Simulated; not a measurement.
Species: Ni+. Configuration: [Ar] 3d9.

Method: Dirac Kohn-Sham, BLYP, spin-unpolarised, spherical densities, finite nucleus; open shells fill j = l - 1/2 first; Fermi nuclear charge, rms radius 3.7757 fm; computed with a radial shooting solver on a logarithmic mesh with Libxc functionals.

Energy parts (hartree):
| part | energy |
|---|---|
| total | -1520.68762 |
| kinetic | 1545.32037 |
| electron-nucleus | -3649.47421 |
| Hartree | 647.15773 |
| exchange-correlation | -63.69151 |

Orbitals (lengths in bohr, moments of r in powers of bohr; r(max) is where P^2 peaks):
orbital,occ.,eigenvalue (hartree),r(max),<r^2>,small-component weight
1s1/2,2,-301.9382,0.03539,0.003935,1.02e-02
2s1/2,2,-36.17291,0.2046,0.07076,1.91e-03
2p1/2,2,-31.57656,0.1629,0.05582,1.89e-03
2p3/2,4,-30.93312,0.1656,0.05739,1.86e-03
3s1/2,2,-4.19590,0.6403,0.6400,4.17e-04
3p1/2,2,-2.80131,0.6429,0.7170,3.71e-04
3p3/2,4,-2.72109,0.6508,0.7366,3.63e-04
3d3/2,4,-0.48311,0.6353,1.583,2.24e-04
3d5/2,5,-0.47497,0.6384,1.613,2.22e-04
4s1/2,0,-0.43135,2.208,8.200,3.74e-05
4p1/2,0,-0.24655,2.845,14.09,2.16e-05
4p3/2,0,-0.24349,2.879,14.38,2.13e-05

The highest occupied level is 3d5/2 at -12.925 eV. The density falls to 0.001 e/bohr^3 at r = 3.39 bohr. For comparison, the ionisation energy in NIST's Atomic Spectra Database is 18.169 eV (measured). In exact Kohn-Sham theory the highest level is minus the ionisation energy, but local and semilocal functionals leave it too shallow, through self-interaction and a potential that decays too fast; potentials with the right tail come closer. The electron density at the nucleus is 1.96e+04 e/bohr^3.

Beside tabulated values, note that spin-unpolarised runs miss the spin-polarisation part of the exchange energy of open shells.

Cost: the run behind this took 0.12 s of wall time on one thread (processor not recorded).
